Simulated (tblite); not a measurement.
Here is a computed GFN2-xTB geometry (Å):
```
F 
C   1  1.3390
F   2  1.3391  1  106.81
F   2  1.3267  1  107.71  3  -115.47
C   2  1.4975  1  111.26  3   121.60
N   5  1.2920  2  127.86  1   120.42
N   6  1.3379  5  106.68  2   179.98
C   7  1.2899  6  107.01  5    -0.00
O   8  1.3395  7  112.25  6     0.00
H   8  1.0701  7  127.43  6  -179.98
```
Z-matrix in Å and degrees, rows numbered from 1.

Neutral, closed shell.

(1) Read off the bonds between heavy atoms and their formal orders.

(2) Write the SMILES.

(3) What is the point group of this geometry?

(4) Which rings does it hold (smallest set)?

(5) Describe the place of each heavy atom.

(6) What is the arrangement about C2?

(7) What is the arrangement about C8?

Results:

(1) F1–C2 (single); C2–F3 (single); C2–F4 (single); C2–C5 (single); C5–N6 (aromatic); N6–N7 (aromatic); N7–C8 (aromatic); C8–O9 (aromatic); C5–O9 (aromatic). Hydrogens: H10 on C8.

(2) `FC(F)(F)c1nnco1`, C3HF3N2O. Among its features: pyridine-type ring nitrogen, aromatic ring with oxygen, CF3 group and C–F bond.

(3) Cs (every atom within 0.08 Å of its image).

(4) C5–N6–N7–C8–O9 (5 members, 0.00 Å rms from planarity).

(5) F1/F3/F4: fluorine of a CF3 group; C2: CF3 carbon; C5: substituted aromatic carbon; N6: pyridine-type nitrogen; N7: pyridine-type nitrogen; C8: aromatic CH next to a ring nitrogen; O9: furan-type oxygen.

(6) It has 4 neighbours (F1, F3, F4, C5) and is tetrahedral (angles from 106.8° to 111.9°).

(7) It has 3 neighbours (N7, O9, H10) and is planar (angles 127.4°, 120.3° and 112.3°, sum 360.0°, 0.00 Å off the plane of its three neighbours).
